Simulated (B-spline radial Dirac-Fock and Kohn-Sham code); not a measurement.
# Auger decay of the L3 hole in Th⁶⁺

System: thorium as Th⁶⁺, [Xe] 4f14 5d10 6s2 6p4.

Input file task.json (cfg lists n, l and occupation; rrms is the nuclear radius in fm):

```json
{"items": [{
  "Z": 90,
  "q": 6,
  "cfg": [[1, 0, 2], [2, 0, 2], [2, 1, 6], [3, 0, 2], [3, 1, 6], [3, 2, 10], [4, 0, 2], [4, 1, 6], [4, 2, 10], [4, 3, 14], [5, 0, 2], [5, 1, 6], [5, 2, 10], [6, 0, 2], [6, 1, 4]],
  "A": 232,
  "rrms": 5.7848,
  "do": ["binding", "quiet", "decay"],
  "holes": ["K", "L1", "L2", "L3", "M1", "M2", "M3", "M4", "M5", "N1", "N2", "N3", "N4", "N5", "N6", "N7"]
}]}
```

Launch: `python xray_run.py task.json out`

Method: a relativistic independent-particle model: LDA orbitals of the hole state, radiative multipoles to third order, Auger rates from the Coulomb interaction with a continuum orbital, Dirac-Fock energies. Computed with a radial B-spline solver. Kinetic energies are configuration averages from the vacuum level; the two-hole energies are estimated from single-hole states.

| transition | kinetic energy (eV) | width (meV) | share (%) |
| --- | --- | --- | --- |
| L3-M1M3 | 6902.2 | 136 | 3.0 |
| L3-M2M3 | 7243.5 | 233 | 5.2 |
| L3-M3M3 | 8030.9 | 265 | 5.9 |
| L3-M3M4 | 8585.1 | 301 | 6.7 |
| L3-M3M5 | 8750.3 | 389 | 8.7 |
| L3-M4M5 | 9293.8 | 824 | 18.4 |
| L3-M5M5 | 9456.1 | 517 | 11.5 |
| L3-M4N5 | 12001.1 | 129 | 2.9 |
| L3-M5N4 | 12121.1 | 158 | 3.5 |
| L3-M5N5 | 12161.1 | 187 | 4.2 |

The listed channels hold 70 % of the non-radiative rate. Summed by principal shells, of 4.48 eV in all: LMM 64.1 %, LMN 27.0 %, LMO 4.8 %, LNN 2.6 %, LNO 1.0 %, LMP 0.3 %.
